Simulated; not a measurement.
Someone proposes this structure and relaxes it. [BHN]− (intended: bonds B1–N2, B1–H3), bond B1-H3 stretched by 0.5 A.

```xyz
3

B      0.1568    -0.0062    -0.0005
N      1.4120    -0.0010     0.0153
H     -1.5687     0.0072    -0.0147
```
Charge -1, spin multiplicity 1.

The numbers are results of PBE/def2-TZVPD, restricted as run, not measurements.

After 8 energy evaluations the energy has fallen by 33.8 kcal/mol and the intended bonds are there. Against the start: Newly counted as bonds: B1–H3 (1.73 → 1.20 Å). The end point (C∞v): minimum.

Final geometry:
```xyz
3

B     -0.0262     0.0000    -0.0002
N      1.2489    -0.0032     0.0127
H     -1.2226     0.0032    -0.0123
```

Bonds are judged by distance (1.2 times the sum of covalent radii, 1.32 for bridging hydrogen, 1.5 where pieces are held stiffly; atoms across a flat four-ring of two O, N, S or halogen bridges, and doubly bridged s-block atoms, are not joined).
